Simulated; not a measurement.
Excited configurations of neutral dubnium: one electron is placed in a higher orbital outside [Rn] 5f14 6d2 7s2. The ground configuration is [Rn] 5f14 6d3 7s2. All-electron calculation, Dirac Kohn-Sham, PBE, spin-unpolarised, spherical densities, point nucleus; open shells are shared between the two j in proportion to 2j + 1. Program: a radial shooting solver on a logarithmic mesh with Libxc functionals. Excitation = E - E(ground); binding = E(ion) - E, where the ion is the core of charge +1; n* = 1/sqrt(2 binding) in atomic units, and the quantum defect is n - n*. Eigenvalue and <r> are those of j = l + 1/2.

outer orbital	excitation (eV)	binding (eV)	n*	quantum defect	eigenvalue (eV)	<r> (bohr)
6f	5.732	0.921	3.843	2.157	-0.429	16.98
7p	2.133	4.520	1.735	5.265	-1.786	5.090
7d	5.107	1.546	2.966	4.034	-0.709	10.98
7f	6.010	0.644	4.598	2.402	-0.367	28.55

The Delta-SCF ionisation energy is 6.653 eV (NIST Atomic Spectra Database: 6.8 eV, theoretical). Self-interaction in the functional shifts the binding energies and quantum defects, so they are the method's values and not measured ones. Spin polarisation and multiplet splitting are left out, so open shells lie too high by an amount that depends on their filling. Sharing an open shell by 2j + 1 raises it above the true ground level by a part of the spin-orbit splitting, which enters the differences from NIST.

Beside tabulated values, note that spin-unpolarised runs miss the spin-polarisation part of the exchange energy of open shells.

Time and hardware: 6 timed runs behind this took 0.32 to 0.45 s of wall time each (median 0.34 s), on one thread (processor not recorded).
